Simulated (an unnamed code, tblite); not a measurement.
Cost and result up the ladder for Al₅As₄H₁₆⁻, a cluster cut from zinc blende AlAs (hydrogen-capped) (25 atoms). Total charge -1; singlet. Geometry: PBE-D4/def2-SVP.

```xyz
25

As   -1.5341   -0.2820    1.5612
As   -0.5198    2.3307   -1.0068
As    2.2577   -0.3044    1.2397
As    0.1435   -1.3404   -1.7471
Al    0.4702   -0.4303    3.0425
Al   -2.1568    2.0485    0.9169
Al   -1.7473   -2.0430   -0.2324
Al   -0.1621    0.7967   -3.0015
Al    2.4579   -1.6934   -0.8795
H    -2.6600   -0.6407    2.5360
H     0.8545    2.5811   -0.3863
H    -0.6981    3.7490   -1.5514
H     3.6145   -0.3542    1.9444
H     2.3627    1.1614    0.8191
H     0.0821   -2.3701   -2.8796
H     0.6471    0.8623    3.9910
H     0.6393   -1.8994    3.6846
H    -1.7730    3.1357    2.0448
H    -3.6131    2.1171    0.2289
H    -3.1483   -1.8425   -1.0065
H    -1.4086   -3.4874    0.4010
H    -1.5610    0.8332   -3.8020
H     1.1808    1.2815   -3.7521
H     2.6849   -3.2028   -0.3606
H     3.5869   -1.0066   -1.8044
```

The unnamed code on 2 threads of AMD EPYC 7R13 on a shared host and a share (18 GiB) of an NVIDIA H100 80GB HBM3; xTB runs through tblite. Times are rough, summed over both states, and most runs start from the orbitals of an earlier one. PBE0-D4/def2-TZVP serves as the yardstick here, not as an exact answer. The other state is a triplet.

The xTB rows come from tblite. Single mean-field runs in def2-TZVP are fitted with def2-universal-jkfit. HOMO above LUMO, or a gap near zero within one spin, warns that the state may not be the lowest or that an electron is smeared out.

xTB has no spin-polarisation term.

| level | functions | wall time | vertical triplet (eV) | difference from PBE0-D4/def2-TZVP (eV) | remarks |
| --- | --- | --- | --- | --- | --- |
| GFN2-xTB | 97 | – | 3.11 | -1.68 | – |
| GFN1-xTB | 113 | – | 4.33 | -0.47 | – |
| PBE-D4/def2-TZVP (with forces) | 473 | 47 s | 4.18 | -0.61 | HOMO above zero (triplet), gap within one spin near zero (triplet) |
| PBE0-D4/def2-TZVP | 473 | 54 s | 4.80 | 0.00 | HOMO above zero (triplet) |
